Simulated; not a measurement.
`C=C[Si@H](O)[Si@@H](O)Cl` + H₂O → `C=C[SiH](O)[SiH](O)O` + HCl  (formal hydrolysis of the Si–Cl bond)

Isolated molecules relaxed with PBE0-D4/def2-TZVP; ΔE leaves out vibrations. CBS: MP2 limit from def2 TZ/QZ plus the TZ coupled-cluster correction, frozen cores. This one scheme is used for every species. Functionals use def2-TZVPP. Each species was taken in one conformer, which may not be the lowest.

| level | ΔE (kcal/mol) |
| --- | --- |
| ωB97X-V | 0.2 |
| B2PLYP | -0.3 |
| MP2/def2-QZVPP | 1.4 |
| SCS-MP2/def2-QZVPP | 0.7 |

(1) What does CCSD(T)/CBS give? (Best estimate.)

Largest T1 diagnostic among the species: 0.012.

## Answers

(1) Computed: +1.0 kcal/mol. The listed levels differ from it by -0.8, -1.3, 0.4, -0.3 kcal/mol.

CCSD(T)/CBS has its own doubt, a few kJ/mol and more with outer-core shells, so smaller differences from it don't rank the levels.

Wall-clock times of runs on species here: PBE0-D4/def2-TZVP relaxation (4 runs), 0.65 to 84 s each. They ran on 2 threads of AMD EPYC 7R13 (where recorded), plus one NVIDIA H100 GPU for 2 of the runs. Some shared hosts and GPUs; development build.
